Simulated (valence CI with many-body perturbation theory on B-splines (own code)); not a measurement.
Cm64+ in brief

Method: valence CI with perturbative core correlation (CI+MBPT): four valence electrons over a frozen Dirac-Fock core [Ar] 3d10, radial functions for each j: 11 s, 11 p, 9 d, 7 f, 5 g, 2 h, 1 i, with the one-electron correlation potential Σ1 (screened to all orders), the two-electron term Σ2, the three-electron term Σ3, Breit, model QED; selected single and double excitations, second order for the rest (own B-spline code, finite nucleus).

No measured spectrum was set against this ion. As an estimate, large intervals hold to a few tenths of a per cent, small ones and those within an open d or f shell to about a per cent.

Levels are named by their leading jj configuration (3d3/2^4 stands for four electrons in 3d with j = 3/2), which in mixed levels can hold well under half, so a name can repeat and another be missing.

Rates and lifetimes use the calculated energies. Strong lines usually hold to 10 to 20 %, long lifetimes can be off by a factor of two.

Task: What is the ground level?

Result: (4s^2 4p1/2^2) J=0, composition 68 % 4s2 4p2 3P + 32 % 4s2 4p2 1S.

Task: How well does LS coupling describe the low levels?

Result: Among the lowest 20 levels the leading LS term, summed over configurations, holds 58 % on average. For single configurations the figures are 57 % in LS and 97 % in jj coupling. Terms mix most in the J = 2 level at 64.889 Ry, where the leading one holds 26 %.

Task: What are the static dipole polarisabilities of the lowest levels?

Result: (4s^2 4p1/2^2) J=0 0.00592 bohr³, of which the core gives 0.000567.

Task: Where does the other parity begin?

Result: At (4s 4p1/2^2 4p3/2) J=2, 40.198 Ry.

Task: Name the longest-lived excited levels whose lifetime is computed, and their main decay.

Result: (4s^2 4p1/2 4p3/2) J=2 at 28.922 Ry lives 25.4 ns, mostly by E2 to (4s^2 4p1/2^2) J=0; (4s^2 4p1/2 4p3/2) J=1 at 28.480 Ry lives 2.89 ns, mostly by M1 to (4s^2 4p1/2^2) J=0.

Task: What is the ionisation energy?

Result: 4793.3 eV; NIST lists 4791 ± 24 eV (theoretical).

The calculation behind this needed 3.2 min on one thread of Intel Xeon Platinum 8488C (Sapphire Rapids). The host was shared, so the time is rough.
